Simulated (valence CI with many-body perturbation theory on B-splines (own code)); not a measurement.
**Which ion has this spectrum?**

A relativistic CI+MBPT calculation for an atom or ion with 23 electrons gives these levels (cm⁻¹):

```
   J  Parity        E     g
 5/2    even        0  1.25
 5/2    even   767428  1.32
 7/2    even   868725  1.16
11/2    even   876908  1.09
 3/2    even   888759  1.13
 9/2    even   931839  1.12
 5/2    even   969474  1.12
 7/2    even  1007545  1.06
 1/2    even  1011281  1.75
 3/2    even  1175892  0.80
 5/2    even  1625428  1.32
11/2    even  1705631  1.09
 7/2    even  1705868  1.20
 9/2    even  1725048  1.14
```

The energies are calculated, and their last digits are not significant.

Q: Which is it?
A. Tl58+
B. Au56+
C. Pb59+
D. Po61+

A: A. Tl58+, ground level (3d3/2^4 3d5/2) J=5/2.

Cost: the run behind this took 71 s of wall time on one thread of AMD EPYC 9B45 (Zen 5). The host was shared with other jobs, which can slow a run.
